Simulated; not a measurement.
Reactions of C2H10BNSi (`CCBN[SiH3]`).

Isolated molecules relaxed with PBE0-D4/def2-TZVP; ΔE leaves out vibrations. CCSD(T)/CBS adds triple-zeta CCSD(T) − MP2 to the extrapolated MP2 energy (def2 sets, frozen cores). This one scheme is used for every species, atoms too. Functionals use def2-TZVPP. B3LYP here is the variant with VWN-RPA as its local correlation; programs differ in this. No spin–orbit coupling; open shells (•) take unrestricted orbitals. Spin–orbit coupling would lower the free atoms: a little for B, C, Si. Bonds to Se are less sure, by a few kJ/mol each and by 10 to 20 or more in all where they break to atoms, as the def2 sets lack core-valence functions. Scalar relativity is left out up to krypton. One conformer a species, not always the lowest.

```csv
reaction,B3LYP-D4 (kJ/mol),CCSD(T)/CBS(def2) (kJ/mol)
`CCBN[SiH3]` + H₂S → `[SiH3]NBS` + ethane,-77,-75
`CCBN[SiH3]` → `BN(C)[SiH2]C`,19,21
`CCBN[SiH3]` + silanol → `CCBO[SiH3]` + `N[SiH3]`,-7,-5
`CCBN[SiH3]` → `[BH]CC`• + `[NH][SiH3]`•,594,618
`CCBN[SiH3]` → B• + 2 C• + 10 H• + N• + Si•,5542,5513
`CCBN[SiH3]` → `CBN[SiH3]` + `[CH2]` (triplet),417,427
`CCBN[SiH3]` + CH₃SH → `CCBSC` + `N[SiH3]`,36,34
`CCBN[SiH3]` + NH₃ → `CCN` + `BN[SiH3]`,68,72
`CCBN[SiH3]` + H₂Se → `[SiH3]NB[SeH]` + ethane,-70,-72
`CCBN[SiH3]` + `O=CCO` → `COCC=O` + `CBN[SiH3]`,41,48
```

Largest T1 diagnostic: 0.015, for `[NH][SiH3]`•.

Wall times of runs on species here (3 to 15 atoms): PBE0-D4/def2-TZVPP single point (21 runs), 0.25 to 4.3 s each; PBE0-D4/def2-TZVP vibrational analysis (18 runs), 1.9 s to 4 min each. They ran on 2 to 4 threads of various AMD EPYC, Arm Neoverse and Intel Xeon processors (where recorded). Some hosts were shared, so the times are rough. The program was a development build.
